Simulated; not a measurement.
Species: Md. Configuration: [Rn] 5f13 7s2. All-electron calculation, scalar-relativistic Kohn-Sham, r2SCAN, spin-polarised, spherical densities, finite nucleus; open shells are filled with parallel spins first (spin-orbit coupling, left out, can overturn this in heavy ions); meta-GGA in the generalised Kohn-Sham scheme; Fermi nuclear charge, rms radius 5.89 fm (estimated from 0.836 A^(1/3) + 0.57 fm); hard spherical wall at 1.5 bohr. Program: a radial shooting solver on a logarithmic mesh with Libxc functionals.

Unscreened Slater integrals over Kohn-Sham orbitals (hartree). They are taken over the spin-up orbitals. Empty in this configuration: 6d.

integral     value
F0(7s,7s)  0.98820
F0(7s,6p)  0.95801
G1(7s,6p)  0.11919
F0(7s,5f)   1.0195
G3(7s,5f)  0.13257
F0(7s,6d)  0.97533
G2(7s,6d)  0.15696
F0(6p,6p)  0.94433
F2(6p,6p)  0.50512
F0(6p,5f)  0.99254
F2(6p,5f)  0.49865
G2(6p,5f)  0.24376
G4(6p,5f)  0.21811
F0(6p,6d)  0.95571
F2(6p,6d)  0.48636
G1(6p,6d)  0.59310
G3(6p,6d)  0.37987
F0(5f,5f)   1.0735
F2(5f,5f)  0.59408
F4(5f,5f)  0.41105
F6(5f,5f)  0.31107
F0(5f,6d)   1.0077
F2(5f,6d)  0.48530
F4(5f,6d)  0.31080
G1(5f,6d)  0.17046
G3(5f,6d)  0.19014
G5(5f,6d)  0.17191
F0(6d,6d)  0.97211
F2(6d,6d)  0.47954
F4(6d,6d)  0.33563

Derived for the open shells (J is the average intra-shell exchange parameter used in DFT+U). 5f: F4/F2 = 0.692, F6/F2 = 0.524, J = (286 F2 + 195 F4 + 250 F6)/6435 = 0.05094 hartree.

Time and hardware: the calculation behind this needed 0.37 s of wall time on one thread (processor not recorded).
